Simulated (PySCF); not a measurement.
Identify the unknown among the candidates.

All candidates are C5H5NS.

- UV, first state: lowest singlet excitation: 4.67 eV (266 nm, f = 0.311) [TDDFT PBE0/def2-SVPD]
- 1H NMR: chemical shifts (computed TMS as zero) by class: 8.18 (1 H), 7.76 (1 H), 7.08 (1 H), 6.10 (1 H), 5.54 (1 H) ppm [GIAO PBE0/pcSseg-1]
- Rotational structure: rotational constants A, B, C: 5.149, 1.918, 1.397 GHz [GFN2-xTB]
- 13C NMR: chemical shifts (computed TMS as zero) by class: 154.7 (1 C), 150.4 (1 C), 145.9 (1 C), 135.5 (1 C), 123.2 (1 C) ppm [GIAO PBE0/pcSseg-1]
- Triplet: lowest triplet excitation (Tamm–Dancoff): 2.85 eV [TDA PBE0/def2-SVPD]
- Dipole: 1.48 D [PBE0/def2-SVPD]
- NMR, other nuclei: isotropic shieldings of nuclei other than C and H, by class: -95 (1 N), 243 (1 S) ppm [GIAO PBE0/pcSseg-1]

The electronic properties come from PySCF, for the isolated species, density fitting. Levels stand in brackets. One conformer (not necessarily the lowest) at the GFN2-xTB geometry, without solvent, vibrations or thermal averaging. NMR classes are plain means over equivalent atoms (diastereotopic ones count apart unless rotation or inversion swaps them), as if these changed places fast.

Task: Which candidate is it?
A. `C=Cc1cncs1`
B. `C=Nc1ccsc1`
C. `CC(=C=S)CC#N`
D. `C=Cc1cnsc1`
E. `C=Nc1cccs1`

Result: A. It is `C=Cc1cncs1`. Numbering: `[CH2:1]=[CH:2][c:3]1[cH:4][n:5][cH:6][s:7]1`. Its formula, C5H5NS, gives 4 degrees of unsaturation: 1 ring and 3 π bonds in the structure found (Kekulé form). 5 carbons fall into 5 classes; from least to most shielded: aromatic CH next to a ring nitrogen [C6] (154.7 ppm), substituted aromatic carbon [C3] (150.4 ppm), aromatic CH next to a ring nitrogen [C4] (145.9 ppm), alkene CH carbon [C2] (135.5 ppm), terminal =CH2 carbon [C1] (123.2 ppm). Hydrogen classes from least to most shielded: 1 H on an aromatic CH next to a ring nitrogen, C6 (8.18 ppm), 1 H on an aromatic CH next to a ring nitrogen, C4 (7.76 ppm), 1 H on an alkene CH carbon, C2 (7.08 ppm), 1 H on a terminal =CH2 carbon, C1 (6.10 ppm), 1 H on a terminal =CH2 carbon, C1 (5.54 ppm). The other shieldings belong to: -95 ppm, pyridine-type nitrogen [N5]; 243 ppm, thiophene-type sulfur [S7]. S1 is mainly HOMO→LUMO (weight 0.96); the largest Löwdin shares of the orbital it empties are 0.21 on the terminal =CH2 carbon, 0.18 on the substituted aromatic carbon, 0.17 on an aromatic CH next to a ring nitrogen and 0.14 on an aromatic CH next to a ring nitrogen, of the orbital it fills 0.17 on the terminal =CH2 carbon, 0.17 on an aromatic CH next to a ring nitrogen, 0.15 on the thiophene-type sulfur and 0.12 on the substituted aromatic carbon. The optimised geometry has point group Cs and is an asymmetric top.

The others, at the same levels:
- `C=Cc1cnsc1` fails: its computed 13C shifts are 156.8 (1 C), 155.4 (1 C), 141.5 (1 C), 135.6 (1 C), 120.7 (1 C) ppm, 1H shifts are 8.94 (1 H), 8.12 (1 H), 7.07 (1 H), 6.25 (1 H), 5.68 (1 H) ppm and rotational constant A is 7.135 GHz (against 5.149 GHz).
- `C=Nc1ccsc1` fails: its computed 13C shifts are 157.7 (1 C), 152.9 (1 C), 134.3 (1 C), 132.8 (1 C), 113.8 (1 C) ppm, 1H shifts are 7.89 (1 H), 7.31 (1 H), 7.28 (1 H), 7.19 (1 H), 6.62 (1 H) ppm and rotational constant A is 6.180 GHz (against 5.149 GHz).
- `C=Nc1cccs1` fails: its computed 13C shifts are 163.4 (1 C), 145.6 (1 C), 136.1 (1 C), 132.7 (1 C), 130.2 (1 C) ppm and 1H shifts are 7.81 (1 H), 7.40 (1 H), 7.10 (1 H), 7.08 (1 H), 6.93 (1 H) ppm.
- `CC(=C=S)CC#N` fails: its computed 13C shifts are 276.6 (1 C), 121.6 (1 C), 75.6 (1 C), 20.7 (1 C), 15.5 (1 C) ppm, 1H shifts are 2.92 (2 H), 2.06 (3 H) ppm and lowest singlet excitation is 2.31 eV (536 nm, f = 0.000) (against 4.67 eV).

Each candidate is one conformer, not necessarily the lowest. Dipoles, sizes and rotational constants follow the conformer. The torsions of the flexible species, by atom-mapped SMILES:
- `[CH2:1]=[CH:2][c:3]1[cH:4][n:5][cH:6][s:7]1`: C1–C2–C3–C4 180°
- `[CH2:1]=[CH:2][c:3]1[cH:4][n:5][s:6][cH:7]1`: C1–C2–C3–C4 0°
- `[CH2:1]=[N:2][c:3]1[cH:4][cH:5][s:6][cH:7]1`: C1–N2–C3–C4 148°
- `[CH2:1]=[N:2][c:3]1[cH:4][cH:5][cH:6][s:7]1`: C1–N2–C3–C4 180°
- `[CH3:1][C:2](=[C:3]=[S:4])[CH2:5][C:6]#[N:7]`: C1–C2–C5–C6 69°

Timing: 8 timed runs behind this (inputs of 12 atoms) needed 12 to 35 s of wall time each (median 25 s), on one thread of Arm Neoverse N1 or Intel Xeon Platinum 8488C (where recorded). Among them: PBE0/pcSseg-1 NMR shielding (5 runs), 12 to 28 s each; TDDFT PBE0/def2-SVPD (2 runs), 23 to 35 s each. The times give a sense of scale, and aren't a controlled comparison. Some hosts were shared with other jobs, which can slow a run.
